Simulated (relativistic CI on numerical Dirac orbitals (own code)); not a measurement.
**Calculated levels, Ds CVI**

Calculated at this level of theory: Dirac-Coulomb-Breit CI, separate exchange-only KLI orbitals for each configuration, model QED (radiative potential, 1s self-energy scaled to tabulated hydrogen-like ionisation energies), unscaled Slater integrals (own radial code, finite nucleus).

Configuration list (outside the closed core 1s2): 2s²2p, 2s2p², 2p³, 2s²3s, 2s²3p, 2s²3d, 2p²3s, 2p²3p, 2s2p3s, 2p²3d, 2s2p3p, 2s²4s, 2s²4p, 2s2p3d, 2s²4d, 2s²4f. Levels of other configurations are missing.

The lowest level is 2s²2p ²P°1/2, with 100 % of that term; Hund's rules for 2s²2p give ²P° with J = 1/2, in agreement.

```csv
No.,Configuration,Term,J,E (eV),%,Next component (%),Landé g
1,2s²2p,²P°,1/2,0.0,100,,0.530
2,2s2p²,⁴P,1/2,525.1,46,33 ²S,1.885
3,2s²2p,²P°,3/2,10349.4,99,1 2p³ ²P°,1.249
4,2s2p²,⁴P,3/2,10691.7,89,7 ²D,1.561
5,2s2p²,²D,5/2,10727.3,66,34 ⁴P,1.232
6,2s2p²,²D,3/2,10876.1,60,40 ²P,0.923
7,2s2p²,²P,1/2,10881.7,67,33 ⁴P,1.274
8,2p³,²P°,3/2,11402.5,49,27 ²D°,1.252
9,2s2p²,⁴P,5/2,21074.1,66,34 ²D,1.370
10,2s2p²,²S,1/2,21275.3,67,22 ⁴P,1.859
11,2s2p²,²P,3/2,21278.0,56,33 ²D,1.125
12,2p³,⁴S°,3/2,21650.8,56,44 ²D°,1.393
13,2p³,²D°,5/2,21662.8,100,,1.105
14,2p³,²P°,1/2,21778.5,100,,0.530
15,2s²3s,²S,1/2,29377.0,98,1 2p²3s ⁴P,1.946
16,2s²3p,²P°,1/2,29531.5,96,2 2s2p3s ²P°,0.619
17,2s2p3s,⁴P°,1/2,29700.5,87,12 ²P°,2.339
18,2s2p3s,⁴P°,3/2,29730.5,56,44 ²P°,1.450
19,2s2p3s,²P°,1/2,29811.7,96,2 2s²3p ²P°,0.552
20,2s2p3p,⁴D,1/2,29823.1,73,22 ²P,0.187
21,2s2p3p,⁴D,3/2,29850.2,38,36 ²D,1.005
22,2s2p3p,⁴P,1/2,29974.5,44,32 ²S,1.824
23,2p²3s,⁴P,1/2,30310.4,44,32 ²S,1.947
24,2p²3p,²P°,1/2,30415.1,47,37 ⁴D°,0.611
25,2p³,²P°,3/2,32117.0,50,28 ²D°,1.246
26,2s²3p,²P°,3/2,32592.9,98,1 2p²3p ²P°,1.296
27,2s²3d,²D,3/2,32674.3,98,1 2p²3d ²D,0.763
28,2s2p3p,⁴P,3/2,32914.4,33,26 ⁴D,1.386
29,2s2p3p,²D,5/2,32946.9,43,40 ⁴D,1.259
30,2s2p3p,²D,3/2,32960.1,43,26 ²P,1.179
```

Energies count from the lowest computed level; ° marks odd parity.

The mean weight of the leading LS term, summed over parents, in these 30 levels is 69 %, and that of the leading jj configuration (from the same eigenvectors) 99 %, so jj coupling describes them better and the LS labels are nominal.

At this charge energies of transitions that change n are usually good to better than 1 %, and those within a shell (Δn = 0) to a few per cent.

LS names give the leading component of a level, which can be under half, so a name can repeat, a term be missing and a line seem to break the LS rules.

Time and hardware: the calculation behind this took 0.42 s of wall time on one thread (processor not recorded).
